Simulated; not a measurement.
Polarisability of neutral protactinium, [Rn] 5f2 6d1 7s2, at imaginary frequency. Calculated with a radial shooting solver on a logarithmic mesh with Libxc functionals: non-relativistic Kohn-Sham, LDA (Slater exchange, VWN5 correlation), spin-polarised, spherical densities, point nucleus; open shells are filled with parallel spins first (spin-orbit coupling, left out, can overturn this in heavy ions); relativity is left out, which matters for an element this heavy. Response by self-consistent Sternheimer equations with the Hartree and adiabatic LDA kernel.

w (hartree),alpha1(iw) (bohr^3)
0.00266,230.5
0.0143,226.1
0.0360,204.7
0.0697,158.6
0.118,104.4
0.186,63.09
0.280,37.95
0.413,23.50
0.605,14.86
0.892,9.265
1.35,5.450
2.12,2.923
3.59,1.372
6.94,0.5005
17.5,0.1127

Static values: alpha1 = 230.6 bohr^3 (34.18 angstrom^3; uncoupled 481.1). C6 = 4458, triple-dipole C9 = 730000 atomic units. One-pole (London) frequency 4 C6 / (3 alpha1^2) = 0.112 hartree, against 0.123 for minus the highest occupied eigenvalue. The dipole shielding factor is 0.999, as the force sum rule N/Z = 1.000 demands. Recommended static value: 154 bohr^3 (Schwerdtfeger and Nagle, 2023 table).

Cost: the calculation behind this took 2.7 s of wall time on one thread (processor not recorded).
